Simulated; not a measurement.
Results at the PBE0-D4/def2-TZVP geometry: LUMO energy (B3LYP/def2-TZVPP) -1.60 eV; zero-point energy (PBE0-D4/def2-TZVP) 123.3 kJ/mol; size of the dipole moment (PBE/def2-TZVPP) 1.55 D.

Each molecule was computed in one conformer, which needn't be the lowest.

(1) Which molecule gave them?
A. `O=C=NCO`
B. `BOC(F)Br`
C. `F[CH2][AlH][I]`
D. `B[C](=C)[AlH2]`

Answers

(1) B. The others give `F[CH2][AlH][I]`: -1.86, 96.0, 1.91; `O=C=NCO`: -0.08, 149.0, 2.34; `B[C](=C)[AlH2]`: -2.55, 172.0, 1.29.

B3LYP here is the variant with VWN-RPA as its local correlation; programs differ in this.

Wall times of runs on species here: PBE0-D4/def2-TZVP vibrational analysis (4 runs), 87 s to 2.8 min each. They ran on 2 to 4 threads of Arm Neoverse V1 or Arm Neoverse V2. Shared hosts; development build.
